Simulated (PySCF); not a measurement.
Order these species by their calculated properties.

Species are written as SMILES; each is one conformer at its optimised geometry, gas phase, non-relativistic unless stated. Electronic properties by PySCF.

Dipoles, sizes and rotational constants follow the conformer. The torsions of the flexible species, by atom-mapped SMILES:
- `[CH3:1][C@@H:2]([F:3])[Si@H:4]([CH:5]=[O:6])[O:7][CH:8]=[O:9]`: C1–C2–Si4–C5 -66°, C2–Si4–C5–O6 67°, C2–Si4–O7–C8 176°, Si4–O7–C8–O9 3°
- `[CH:1]#[C:2][C:3](=[C:4]=[S:5])[SiH2:6][N:7]([CH3:8])[CH3:9]`: C2–C3–Si6–N7 120°, C3–Si6–N7–C8 -39°
- `[CH3:1][CH2:2][Si@H:3]([O:4][SiH3:5])[N:6]([SiH3:7])[SiH3:8]`: C1–C2–Si3–O4 178°, C2–Si3–O4–Si5 -160°, C2–Si3–N6–Si7 47°
- `[CH3:1][C:2]#[C:3][Si@H:4]([CH2:5][Cl:6])[CH:7]([Cl:8])[Cl:9]`: C3–Si4–C5–Cl6 179°, C3–Si4–C7–Cl8 55°
- `[CH3:1][C@@H:2]([F:3])[Si@H:4]([CH:5]=[O:6])[C:7](=[O:8])[OH:9]`: C1–C2–Si4–C5 -177°, C2–Si4–C5–O6 -112°, C2–Si4–C7–O8 -149°, H–O9–C7–Si4 176°
- `[CH3:1][CH2:2][C@@H:3]1[CH2:4][C@@:5]1([SiH3:6])[Cl:7]`: C1–C2–C3–C4 -89°
- `[N:1]#[C:2][Si@@H:3]([NH2:4])[CH2:5][NH:6][SiH3:7]`: C2–Si3–C5–N6 179°, Si3–C5–N6–Si7 141°, H–N4–Si3–C2 154°, H–N4–Si3–C2 -62°
- `[CH3:1][NH:2][Si@@:3]([CH3:4])([NH2:5])[SiH3:6]`: C1–N2–Si3–C4 69°, H–N5–Si3–N2 -170°, H–N5–Si3–N2 57°

The conformers of `N[Si@H](F)NCCC(F)(F)F` aren't listed.

(1) Rank by dipole moment, lowest first (PBE0/pcSseg-1 at GFN2-xTB geometries).
A. `C([Si@@H]([C@H](F)C)C(O)=O)=O`
B. `CC[Si@H](O[SiH3])N([SiH3])[SiH3]`
C. `C#CC(=C=S)[SiH2]N(C)C`
D. `C[C@@H](F)[Si@H](C=O)OC=O`
E. `CC#C[Si@H](CCl)C(Cl)Cl`

(2) Rank by HOMO energy, highest first (PBE0/pcSseg-1 at GFN2-xTB geometries).
A. `CC#C[Si@H](CCl)C(Cl)Cl`
B. `C[C@@H](F)[Si@H](C=O)OC=O`
C. `N(CCC(F)(F)F)[Si@@H](F)N`
D. `CC[Si@@H](N([SiH3])[SiH3])O[SiH3]`

(3) By how much do the two ends of that ranking differ?

(4) Rank by smallest rotational constant, highest first (GFN2-xTB).
A. `ClC[Si@@H](C#CC)C(Cl)Cl`
B. `CC[Si@H](O[SiH3])N([SiH3])[SiH3]`
C. `C[C@@H](F)[Si@H](C=O)OC=O`
D. `N#C[Si@@H](N)CN[SiH3]`
E. `CN[Si@@](C)(N)[SiH3]`
F. `CC[C@@H]1C[C@@]1([SiH3])Cl`

(5) By how much do the two ends of that ranking differ?

(6) Rank by HOMO–LUMO gap, highest first (PBE0/pcSseg-1 at GFN2-xTB geometries).
A. `C[C@@H](F)[Si@H](C=O)OC=O`
B. `CC[Si@H](O[SiH3])N([SiH3])[SiH3]`
C. `CC#C[Si@H](CCl)C(Cl)Cl`
D. `[Si@H](NCCC(F)(F)F)(F)N`
E. `C#CC(=C=S)[SiH2]N(C)C`

## Answers

(1) B (0.32 D), C (1.87 D), A (2.74 D), D (2.90 D), E (3.32 D).

(2) B (-7.25 eV), C (-7.49 eV), D (-7.70 eV), A (-7.89 eV).

(3) By 0.64 eV, between `C[C@@H](F)[Si@H](C=O)OC=O` and `CC#C[Si@H](CCl)C(Cl)Cl`.

(4) E (1.384 GHz), F (0.891 GHz), C (0.755 GHz), D (0.666 GHz), B (0.599 GHz), A (0.423 GHz).

(5) By 0.961 GHz, between `CN[Si@@](C)(N)[SiH3]` and `CC#C[Si@H](CCl)C(Cl)Cl`.

(6) D (8.48 eV), B (7.66 eV), C (7.45 eV), A (5.45 eV), E (4.12 eV).

Run times: 9 timed runs behind this (inputs of 16 to 23 atoms) took 45 to 95 s of wall time each (median 63 s), on one thread of Arm Neoverse N1 or Arm Neoverse V1. The hosts were shared, so the times are rough.
